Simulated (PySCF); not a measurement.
C$_{2}$H$_{3}$O$_{2}$, doublet, geometry from GFN2-xTB, with bond 2-1 at 1.6 times its length.

Input for PySCF:
```python
from pyscf import gto, scf

mol = gto.Mole()
mol.atom = '''
    C    -0.879281    0.003510    0.015641
    O    -0.782560   -1.620229    1.041335
    O     0.170849    0.700151   -0.446594
    H    -1.802591    0.513737   -0.288524
    C     1.414846    0.280287   -0.206134
    H     1.577655   -0.618866    0.359629
    H     2.195402    0.891757   -0.608989
'''
mol.basis = 'def2-sv(p)'
mol.charge = 0
mol.spin = 1
mol.verbose = 4
mol.build()

mf = scf.UHF(mol)
mf.kernel()
```

Task: What is the computed dipole moment (PySCF with HF/def2-SV(P))?

Result: 4.44 D

Task: What is the computed number of basis functions (HF/def2-SV(P))?

Result: 62

These values belong to the state on which the SCF converged, which isn't shown to be the lowest.
